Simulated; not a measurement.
Problem. These are the eigenvalues of the occupied orbitals of an atom or ion with whole-number occupations (eV). Method: scalar-relativistic Kohn-Sham, SCAN, spin-polarised, spherical densities, finite nucleus; meta-GGA in the generalised Kohn-Sham scheme; Fermi nuclear charge, rms radius of each element as measured or else 0.836 A^(1/3) + 0.57 fm; computed with a radial shooting solver on a logarithmic mesh with Libxc functionals.

orbital  eigenvalue
1s down   -132303.3
1s up     -132303.3
2s up     -25379.62
2s down   -25379.57
2p up     -20694.40
2p down   -20694.35
3s up     -6615.416
3s down   -6614.833
3p up     -5326.405
3p down   -5325.734
3d up     -4293.098
3d down   -4292.494
4s up     -1825.996
4s down   -1825.515
4p up     -1404.327
4p down   -1403.886
4d up     -1009.199
4d down   -1008.651
4f up     -603.7739
4f down   -602.9145
5s up     -498.2280
5s down   -496.1667
5p up     -364.1579
5p down   -361.6371
5d up     -229.3582
5d down   -226.3608
6s up     -148.9751
6s down   -147.8552
6p up     -111.9286
6p down   -110.6263
5f up     -103.1643

Which element is it, and in what charge state? The configuration may be excited. Open shells, if any, are filled with parallel spins first.

Solution. Z = 97, berkelium, charge +7: Bk7+ in [Rn] 5f4. The list shows which subshells hold electrons but not how many an open one holds; the 1s level, -4862.1 hartree, gives Z - s = 98.6 by -(Z - s)^2/2, which with screening and relativity narrows Z to a few neighbours, and the depths of the outer levels then fix element, charge and occupations together.

Timing: the run behind this needed 0.36 s of wall time on one thread (processor not recorded).
